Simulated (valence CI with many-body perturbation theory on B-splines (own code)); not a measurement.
## Ladder of approximations for Bh¹⁰¹⁺

Calculated by valence CI with perturbative core correlation (CI+MBPT): four valence electrons over a frozen Dirac-Fock core [He], radial functions for each j: 11 s, 11 p, 9 d, 7 f, 5 g, 2 h, 1 i, with the one-electron correlation potential Σ1, the two-electron term Σ2, the three-electron term Σ3, Breit, model QED; selected CI, second order for the rest (own B-spline code, finite nucleus).

No measured spectrum was set against this ion. As an estimate, large intervals hold to a few tenths of a per cent, small ones and those within an open d or f shell to about a per cent. Among the levels kept, up to 280 cm⁻¹ of a level comes from second order outside the variational space, and about a tenth of that is noise between levels of different J, which matters for small intervals.

Each rung adds one term. CI alone is the Dirac-Coulomb CI over the frozen core; QED comes last and gives the full result, which names the levels. Energies are above (2s^2 2p1/2^2) J=0 on the same rung, in eV.

Levels are named by their leading jj configuration (3d3/2^4 stands for four electrons in 3d with j = 3/2), which in mixed levels can hold well under half, so a name can repeat and another be missing. Letters in brackets count levels of one name in rising energy.

```csv
Level,CI alone,+ Σ1,+ Σ2,+ Σ3,+ Breit,Full
(2s^2 2p1/2 2p3/2) J=1,8821,8821,8822,8821,8704,8703
(2s^2 2p1/2 2p3/2) J=2,8858,8859,8859,8858,8716,8714
(2s 2p1/2^2 2p3/2) J=2,9379,9379,9378,9378,9323,9252
(2s 2p1/2^2 2p3/2) J=1,9518,9518,9517,9517,9476,9406
(2s^2 2p3/2^2) J=2,17751,17753,17753,17753,17523,17518
(2s^2 2p3/2^2) J=0,17834,17835,17836,17835,17635,17630
(2s 2p1/2 2p3/2^2) J=2 [a],18163,18164,18164,18163,18004,17931
(2s 2p1/2 2p3/2^2) J=3,18249,18249,18249,18249,18043,17971
(2s 2p1/2 2p3/2^2) J=0,18318,18319,18318,18318,18186,18113
(2s 2p1/2 2p3/2^2) J=2 [b],18397,18398,18397,18397,18219,18147
(2s 2p1/2 2p3/2^2) J=1 [a],18376,18377,18376,18376,18221,18148
(2s 2p1/2 2p3/2^2) J=1 [b],18383,18384,18383,18383,18227,18155
(2p1/2^2 2p3/2^2) J=2,18958,18958,18957,18956,18870,18729
(2p1/2^2 2p3/2^2) J=0,19042,19042,19041,19040,18983,18842
(2s^2 2p1/2 3s) J=0,26786,26787,26787,26787,26643,26650
(2s^2 2p1/2 3s) J=1,26795,26796,26796,26795,26645,26652
(2s^2 2p1/2 3p1/2) J=1,26942,26942,26943,26942,26811,26797
(2s 2p3/2^3) J=2,27197,27199,27198,27198,26935,26861
(2s^2 2p1/2 3p1/2) J=0,27036,27036,27036,27036,26919,26905
(2s 2p3/2^3) J=1,27336,27338,27337,27337,27088,27014
(2s 2p1/2^2 3s) J=1,27298,27298,27297,27297,27232,27170
(2s 2p1/2^2 3s) J=0,27371,27371,27370,27370,27312,27250
(2s 2p1/2^2 3p1/2) J=1,27466,27466,27466,27465,27420,27338
(2s 2p1/2^2 3p1/2) J=0,27461,27461,27461,27460,27427,27345
(2p1/2 2p3/2^3) J=1,27828,27829,27829,27828,27645,27501
(2p1/2 2p3/2^3) J=2,27865,27866,27865,27865,27657,27513
(2s^2 2p1/2 3p3/2) J=2,29587,29588,29588,29587,29427,29414
(2s^2 2p1/2 3p3/2) J=1,29582,29583,29583,29583,29430,29417
(2s^2 2p1/2 3d3/2) J=2,29691,29692,29693,29692,29533,29516
(2s^2 2p1/2 3d3/2) J=1,29724,29725,29725,29724,29561,29544
(2s 2p1/2^2 3p3/2) J=2,30092,30092,30091,30091,30016,29936
```

How does the ionisation energy move along the ladder, and which term matters most?

CI alone 46288, + Σ1 46289, + Σ2 46290, + Σ3 46289, + Breit 46120, + QED 46103 eV. The largest step is Breit, -169 eV. NIST lists 46100 ± 500 eV (theoretical).

The run behind this took 2.7 min on one thread of Arm Neoverse V2. The host was shared, so the time is rough.
